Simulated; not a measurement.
C4H10O, charge +1, doublet, geometry from GFN2-xTB (a state made from the parent by changing its charge; the spin is typed, not shown lowest). Base run: PBE0/6-31G* run with an electronic-structure code.

Geometry (Å):
```xyz
15

C     -2.3598    -0.0302     0.1392
C     -0.9701     0.0003    -0.4069
C      0.0969    -0.5395     0.5607
C      1.4568    -0.3908    -0.0907
O      1.7715     0.9519    -0.1396
H     -2.7690    -1.0456     0.2011
H     -3.0383     0.4859    -0.5459
H     -2.4099     0.3966     1.1394
H     -0.6262     1.0369    -0.5885
H     -0.9312    -0.4904    -1.3869
H      0.0800     0.0241     1.4936
H     -0.1212    -1.5888     0.7747
H      1.4883    -0.8553    -1.0932
H      2.2074    -0.9498     0.5069
H      2.6055     1.1333    -0.5979
```
Charge +1, spin multiplicity 2.
Orbitals are unrestricted.
All else is at the program's defaults.
Base energy -233.02172 Eh.

Each row names what was changed in the base input (with any setting that the change needs).

| change | ΔE vs base (kcal/mol) | <S^2> |
|---|---|---|
| base | 0.000 | 0.753 |
| charge = 3; multiplicity = 2; reference = restricted open-shell | 895.3 | 0.750 |
| charge = 3; multiplicity = 2 | ___ | ___ |
| charge = 1; multiplicity = 6; reference = restricted open-shell | 465.6 | 8.750 |
| charge = 2; multiplicity = 3 | 366.8 | 2.007 |
| charge = 0; multiplicity = 1 | ___ | 0.000 |
| charge = 1; multiplicity = 4 | ___ | ___ |
| charge = 1; multiplicity = 6 | 463.0 | 8.759 |
| reference = restricted open-shell | 0.87 | 0.750 |
| charge = 2; multiplicity = 1 | 382.3 | 0.000 |
| charge = 1; multiplicity = 4; reference = restricted open-shell | 208.3 | 3.750 |

**Question.** Fill in the missing entries.

**Answer.** 
- charge = 3; multiplicity = 2, ΔE vs base (kcal/mol): 886.3
- charge = 3; multiplicity = 2, <S^2>: 1.614
- charge = 0; multiplicity = 1, ΔE vs base (kcal/mol): -221.2
- charge = 1; multiplicity = 4, ΔE vs base (kcal/mol): 206.3
- charge = 1; multiplicity = 4, <S^2>: 3.757

All states are at the same geometry, so the differences are vertical. Another spin state of an ion may lie lower. Anions depend strongly on diffuse functions, and one that lies above the neutral species isn't bound at this level. A row whose <S^2> is well above S(S+1) is a mixture of spin states.
